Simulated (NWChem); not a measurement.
|  | SMILES | formula | geometry optimised at |
|---|---|---|---|
| A | NC[Si@@H](O)F | CH6FNOSi | B3LYP/6-31G* (spherical d) |
| B | O=C1OC[Si@H]1F | C2H3FO2Si | PBE0/def2-SVP |
| C | N[Si@@H](O)CF | CH6FNOSi | B3LYP/6-31G* (spherical d) |
| D | C=C1O[SiH](F)O1 | C2H3FO2Si | PBE0/def2-SVP |

Rank by dipole moment, lowest first, as NWChem gives it at PBE/def2-TZVP. Flexible species stand in one conformer each, which need not be the lowest.

C (0.97 D), D (1.56 D), A (1.91 D), B (3.57 D)
